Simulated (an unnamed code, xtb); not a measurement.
# CH3Cl2Ga: where a starting geometry ends

The starting geometry of this gas-phase singlet has its atoms placed at random.

```xyz
7

C     1.9751   -0.1320   -0.6012
Cl   -0.8781    0.6342   -0.0290
Cl   -0.5663   -1.2519   -0.7220
Ga   -1.3391   -0.5798    1.7557
H    -1.9619   -0.9343   -0.7302
H     0.0814   -2.1550    0.3102
H     0.7094   -0.1092   -0.7569
```

**Question.** Guess where an optimisation with r2SCAN-D4/def2-SVP ends from this start.

**Answer.** It loosens into CH2ClGa + ClH, which stay close as a complex. Distances that change by over a tenth: C1–H7 (1.28 → 1.10 Å), Cl3–Ga4 (2.68 → 3.04 Å), Cl3–H7 (1.71 → 4.46 Å). Contacts that open: Cl2–Cl3 (2.03 → 3.38 Å), Cl2–Ga4 (2.21 → 2.94 Å), Cl3–H6 (1.52 → 3.19 Å). Contacts that close: C1–Cl2 (3.01 → 1.86 Å), C1–Ga4 (4.09 → 2.11 Å), C1–H6 (2.92 → 1.10 Å).

The energy falls by 15.76 eV over 30 steps:

```csv
step,E − E(last) (eV)
1,15.765
4,8.495
7,4.618
11,2.831
14,2.101
17,0.927
20,0.204
24,0.119
27,0.019
30,0.000
```

Final geometry (Å):

```tsv
atom	x (Å)	y (Å)	z (Å)
C	0.6549	-0.4075	0.0327
Cl	-0.5728	0.8410	-0.5800
Cl	-2.1661	-2.1411	-0.5048
Ga	-0.4633	-0.9781	1.7258
H	-1.8344	-0.9202	-0.8587
H	0.8297	-1.0936	-0.8105
H	1.5724	0.1716	0.2222
```

From the same start GFN2-xTB ends elsewhere, differing in C1–Cl2 (3.91 against 1.86 Å here), Cl2–Ga4 (2.12 against 2.94 Å here), Cl3–Ga4 (2.65 against 3.04 Å here).

From so rough a start the end depends on the optimiser's path, so another program may land elsewhere. The end wasn't checked by frequencies. Run with the unnamed code, 100 s on 1 thread of Intel(R) Xeon(R) Processor @ 2.70GHz, with other jobs on the host.
